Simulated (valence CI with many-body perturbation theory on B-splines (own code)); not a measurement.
Ra²³⁺: one-electron terms

Level of theory: valence CI with perturbative core correlation (CI+MBPT): five valence electrons over a frozen Dirac-Fock core [Kr] 4d10 4f14, a basis of 9 s, 9 p, 8 d, 6 f, 3 g, 1 h functions for each j, with the one-electron correlation potential Σ1, the two-electron term Σ2, the three-electron term Σ3, Breit, model QED; selected CI, second order for the rest (own B-spline code, finite nucleus).

No measured levels were compared; by estimate levels hold to about 250 cm⁻¹ or 0.2 % of their energy and the worst to 1 %, as in measured heavy ions of charge 2 to 7; those with d or f electrons hold less well. The list stops below the first excitations out of the core.

These are the spectroscopic orbitals of the CI (the correlating ones are not listed), shaped by the core and the other valence electrons. h is the expectation value of the core's Dirac-Fock operator, without the valence repulsion; Σ1 is computed up to l = 3 at one energy for each symmetry, that of its lowest orbital but kept below the first core excitation, so for empty shells it is not the orbital's own correlation shift; Breit and QED include the response of the core.

| Orbital | h (hartree) | Σ1 (cm⁻¹) | Breit (cm⁻¹) | QED (cm⁻¹) | ⟨r⟩ (bohr) |
| --- | --- | --- | --- | --- | --- |
| 5s1/2 | -32.116 | -23980 | 5795 | 4865 | 0.6894 |
| 6s1/2 | -19.096 | -7543 | 2461 | 2061 | 1.173 |
| 7s1/2 | -12.713 | -3474 | 1254 | 1066 | 1.783 |
| 8s1/2 | -9.0855 | -1939 | 740 | 630 | 2.514 |
| 5p1/2 | -29.903 | -23306 | 8782 | 436 | 0.7101 |
| 6p1/2 | -18.012 | -7366 | 3721 | 183 | 1.217 |
| 7p1/2 | -12.109 | -3494 | 1946 | 97.3 | 1.845 |
| 8p1/2 | -8.7143 | -1980 | 1166 | 58.4 | 2.595 |
| 5p3/2 | -27.921 | -18279 | 4429 | 705 | 0.7649 |
| 6p3/2 | -17.097 | -6190 | 1950 | 309 | 1.286 |
| 7p3/2 | -11.605 | -3023 | 1183 | 167 | 1.928 |
| 8p3/2 | -8.4058 | -1741 | 717 | 101 | 2.693 |
| 5d3/2 | -24.433 | -14710 | 2988 | -194 | 0.8141 |
| 6d3/2 | -15.353 | -5398 | 1375 | -88.4 | 1.378 |
| 7d3/2 | -10.612 | -2792 | 776 | -49.7 | 2.055 |
| 5d5/2 | -24.06 | -13786 | 1865 | -25.2 | 0.8294 |
| 6d5/2 | -15.172 | -5147 | 860 | -11.6 | 1.396 |
| 7d5/2 | -10.508 | -2676 | 497 | -6.5 | 2.077 |
| 5f5/2 | -19.827 | -9759 | 605 | -138 | 0.9198 |
| 6f5/2 | -13.063 | -4330 | 332 | -71.9 | 1.536 |
| 5f7/2 | -19.736 | -9508 | 151 | -83.7 | 0.9255 |
| 6f7/2 | -13.017 | -4228 | 81.3 | -44.0 | 1.542 |
| 5g7/2 | -16.06 |  | 60.5 | -9.7 | 1.026 |
| 5g9/2 | -16.057 |  | -48.0 | -1.6 | 1.027 |

Among the shells of the start configuration 5s2 5p3, Σ1 is largest in size for 5s1/2, where it is 0.34 % of h.

Lowest root of each symmetry, sizes in configuration state functions:

```tsv
J	Parity	Roots	Reference	Variational	Second order	Change by selected CI (cm⁻¹)	Change by second order (cm⁻¹)
1/2	even	2	56	23049	437839	-9871	-32
3/2	even	3	93	35376	730832	-11886	-27
5/2	even	3	103	39995	1023279	-9722	-40
1/2	odd	1	30	10607	273345	-10883	-29
3/2	odd	3	47	20734	584350	-9862	-26
5/2	odd	1	44	16159	561168	-9879	-43
```

Time and hardware: the calculation behind this took 1.9 min on one thread of Arm Neoverse V2. The host was shared with other jobs, which can slow a run.
